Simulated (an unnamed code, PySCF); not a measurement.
Reaction R1 → P1, each structure at its B3LYP-D3(BJ)/def2-TZVP stationary point, reached from a drawn start; harmonic modes at that level show minima.
R1, CH2F2 (SMILES FCF) (charge 0, multiplicity 1):
```xyz
5

F     -1.0834    -0.7467    -0.0675
C     -0.0023     0.0779     0.0086
F      1.1266    -0.6773    -0.0892
H     -0.0083     0.5736     0.9808
H     -0.0324     0.7724    -0.8327
```
P1, CH2F2 (SMILES F.[CH]F) (charge 0, multiplicity 1):
```xyz
5

C      0.075     0.000     0.620
H      0.912     0.000     1.356
F     -0.996     0.000     1.347
H      0.016     0.000    -1.183
F     -0.007     0.000    -2.140
```

P less R. No zero-point or thermal terms. One arrangement of each flexible species, with no search for the lowest. No counterpoise correction.

Frozen-core correlation throughout. CBS: X⁻³ extrapolation of the correlation energy, Hartree–Fock from the larger set.

Run with the unnamed code (Gaussian basis) for Hartree–Fock, density functionals and correlated methods; PySCF for the D3/D4 terms. Each number belongs to the level named beside it.

PBE/def2-TZVPPD gives 3.250 eV for the reaction energy.

Q: Where do these levels fall relative to PBE: PBE-D3(BJ)/def2-TZVPPD, r2SCAN/def2-TZVPPD, B3LYP/def2-TZVPPD, wB97M-V/def2-TZVPPD, B2PLYP/def2-TZVPPD, MP2/CBS(aug-cc-pVTZ, aug-cc-pVQZ), MP2/CBS(aug-cc-pVTZ, aug-cc-pVQZ) + ΔCCSD(T)/aug-cc-pVTZ.

A: PBE-D3(BJ)/def2-TZVPPD 0.002; r2SCAN/def2-TZVPPD 0.153; B3LYP/def2-TZVPPD -0.078; wB97M-V/def2-TZVPPD -0.066; B2PLYP/def2-TZVPPD -0.040; MP2/CBS(aug-cc-pVTZ, aug-cc-pVQZ) 0.093; MP2/CBS(aug-cc-pVTZ, aug-cc-pVQZ) + ΔCCSD(T)/aug-cc-pVTZ -0.064 eV. 3 of 7 lie above PBE; the widest gap is to r2SCAN/def2-TZVPPD.

The unnamed code is an electronic-structure program.
